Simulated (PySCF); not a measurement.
Results of a calculation; reference values are marked as such.
## SiGeH2O3F3

SiGeH2O3F3 is a small molecule (built as: Ge site whose three back bonds go to OH, H, OSiF3; end group O), neutral, doublet. The structure, one conformer, was relaxed in the gas phase by PBE0-D3(BJ)/def2-SVP. No frequency run checks that it is a minimum.

SMILES: [O][GeH]([OH])[O][Si](F)(F)F

```tsv
atom	x (Å)	y (Å)	z (Å)
Ge1	0.929	0.920	0.580
O2	1.555	0.294	2.088
O3	-0.626	0.108	0.294
Si4	-1.315	-0.688	-0.930
F5	-0.561	-2.061	-1.234
F6	-2.826	-1.032	-0.564
F7	-1.316	0.182	-2.268
O8	1.997	0.477	-0.789
H9	0.768	2.431	0.631
H10	1.437	-0.657	2.195
```

EPR values by unrestricted B3LYP, IGLO-III on F O Si, def2-TZVP-core on Ge, pcH-1 on H (-core: s and p functions uncontracted, three tight s functions added).

**Question.** Predict g and the largest hyperfine couplings. Where does the spin sit?

**Answer.** g = 2.0029, 2.0106, 2.0577. The spin sits on O8 (100 %, bonded to 1 Ge) by Mulliken populations.
```json
{"atom": "O8", "isotope": "17O", "isotropic (MHz)": "-42.8", "dipolar, principal values (MHz)": "-269.2, 133.9, 135.3"}
{"atom": "H9", "isotope": "1H", "isotropic (MHz)": "45.1", "dipolar, principal values (MHz)": "-3.8, -2.9, 6.7"}
{"atom": "Ge1", "isotope": "73Ge", "isotropic (MHz)": "19.5", "dipolar, principal values (MHz)": "-0.4, -0.1, 0.5"}
{"atom": "O2", "isotope": "17O", "isotropic (MHz)": "-0.1", "dipolar, principal values (MHz)": "-7.7, 3.7, 3.9"}
{"atom": "H10", "isotope": "1H", "isotropic (MHz)": "-1.5", "dipolar, principal values (MHz)": "-3.8, -1.0, 4.8"}
{"atom": "F5", "isotope": "19F", "isotropic (MHz)": "0.1", "dipolar, principal values (MHz)": "-1.9, -1.8, 3.6"}
```

**Question.** How do the isotropic couplings move with BHandHLYP?

**Answer.** O8 -42.8 to -65.1 MHz, H9 45.1 to 33.7 MHz, Ge1 19.5 to 21.0 MHz, O2 -0.1 to -1.1 MHz.

Hyperfine couplings lack scalar relativity, which matters from Cu on.

The 2 runs behind this took 7.3 min in all, one thread each of Intel Xeon 6975P-C on a shared host, launched as `OMP_NUM_THREADS=1 python cluster_run.py task.json out`.
